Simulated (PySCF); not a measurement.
Field gradients at the hydrogen positions

C₄H₁₃FSSi₂.
Numbering: `[CH3:1][S:2][Si@@H:3]([F:4])[CH2:5][C@H:6]([CH3:7])[SiH3:8]` (hydrogens: H9, H10, H11 on C1; H12 on Si3; H13, H14 on C5; H15 on C6; H16, H17, H18 on C7; H19, H20, H21 on Si8)

Geometry (GFN2-xTB, Å), atoms numbered from 1 in this order:
```
atom  x, y, z in Å
C1     4.272    0.183    0.119
S2     2.928   -0.155   -1.060
Si3    1.286   -0.197    0.314
F4     1.451    1.090    1.284
C5    -0.337   -0.032   -0.635
C6    -1.551    0.249    0.258
C7    -1.855   -0.943    1.158
Si8   -3.074    0.711   -0.803
H9     5.181    0.288   -0.464
H10    4.369   -0.646    0.813
H11    4.060    1.104    0.652
H12    1.470   -1.300    1.244
H13   -0.521   -0.937   -1.216
H14   -0.227    0.777   -1.363
H15   -1.304    1.098    0.903
H16   -2.035   -1.837    0.562
H17   -1.025   -1.149    1.833
H18   -2.740   -0.753    1.762
H19   -3.377   -0.405   -1.702
H20   -4.213    0.964    0.080
H21   -2.764    1.908   -1.586
```

Level: PBE0/pcSseg-1 (PySCF, non-relativistic); Q(2H) = 0.00286 b; rigid geometry, the same for H and D, with no vibrational averaging.

Question: Rank these positions by the coupling χzz of a deuteron there, largest first.
A. H19 (Si–H hydrogen)
B. H14 (methylene hydrogen)
C. H9 (methyl hydrogen)
D. H17 (methyl hydrogen)

Answer: C (214 kHz), D (210 kHz), B (204 kHz), A (109 kHz).

Question: What are Vzz, η and χzz (234.96 MHz × Q × Vzz) at all hydrogens?

Answer: 
```csv
atom,bonded to,bond length (Å),Vzz (au),η,χzz (kHz)
H9,C1,1.084,0.3180,0.05,214
H10,C1,1.085,0.3152,0.04,212
H11,C1,1.085,0.3126,0.04,210
H12,Si3,1.454,0.1652,0.02,111
H13,C5,1.091,0.3104,0.03,209
H14,C5,1.094,0.3034,0.03,204
H15,C6,1.095,0.2975,0.02,200
H16,C7,1.089,0.3120,0.02,210
H17,C7,1.089,0.3120,0.04,210
H18,C7,1.088,0.3134,0.02,211
H19,Si8,1.465,0.1626,0.01,109
H20,Si8,1.464,0.1630,0.01,110
H21,Si8,1.463,0.1631,0.01,110
```

Question: Average by the element that carries the hydrogen.

Answer: on C: 209 kHz over 9 positions, mean bond length 1.089 Å; on Si: 110 kHz over 4 positions, mean bond length 1.462 Å.

Question: How does χzz go with the bond length over the 9 C–H bonds?

Answer: A straight-line fit has a slope of -10.1 kHz for each 0.01 Å, with a correlation coefficient of -0.92, over lengths from 1.084 to 1.095 Å. The longer bonds have the smaller couplings here.

Question: Give the 2H NMR doublet splittings at H11 for a magnetic field along the z, y and x axes of the gradient: 3χ/2, 3χ(1 + η)/4, 3χ(1 − η)/4.

Answer: With |χ| = 210.0 kHz and η = 0.036: 315, 163 and 152 kHz, to first order and without motion.

Geometry: GFN2-xTB, one conformer, isolated molecule. GFN2-xTB bond lengths can be off by several hundredths of an ångström, more for odd bonds, and the gradients follow them. With a basis this small, the couplings can be 20 % off.

Cost: the PBE0/pcSseg-1 NMR shielding run behind this (21 atoms in its input) took 2 min (wall time) on one thread of Intel Xeon at 2.5 GHz, with a peak memory of 1.1 GiB. The host was shared with other jobs, which can slow a run.
